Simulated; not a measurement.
System: BH, net charge 0, triplet state. 
Coordinates optimised at B3LYP-D3(BJ)/def2-TZVP:
SMILES: [BH]
```xyz
2

B      0.0000     0.0000    -0.1987
H      0.0000     0.0000     0.9933
```
Charge 0, spin multiplicity 3.

Computed values are from the program. Correlated levels leave the core frozen; radicals and triplets are spin-unrestricted; no spin-orbit term is included. No relativistic terms. CBS marks a two-point X^-3 extrapolation of the correlation energy; Hartree-Fock from the larger set (for Q and 5 zeta extrapolated as (X+1)exp(-9√X)).

```yaml
atomisation energy De: 226.6 kJ/mol at CCSD(T)/CBS(cc-pVQZ,cc-pV5Z)
enthalpy of formation, 298 K (by atomisation, measured atoms): 578.2 kJ/mol at CCSD(T)/CBS(cc-pVQZ,cc-pV5Z)
vertical ionisation energy (to the doublet): 8.46 eV at CCSD(T)/CBS(aug-cc-pVTZ,aug-cc-pVQZ)
vertical electron affinity (to the doublet; negative means unbound): 1.36 eV at CCSD(T)/CBS(aug-cc-pVTZ,aug-cc-pVQZ)
total_energy: -25.1885 Eh at CCSD(T)/CBS(cc-pVQZ,cc-pV5Z)
dipole_moment: 0.22 D at CCSD(T)/aug-cc-pVDZ
zero_point_energy: 15.7 kJ/mol at B3LYP-D3(BJ)/def2-TZVP, harmonic
highest_harmonic_wavenumber: 2619 cm⁻¹ at B3LYP-D3(BJ)/def2-TZVP
T1 diagnostic: 0.019 at CCSD/cc-pV5Z
```
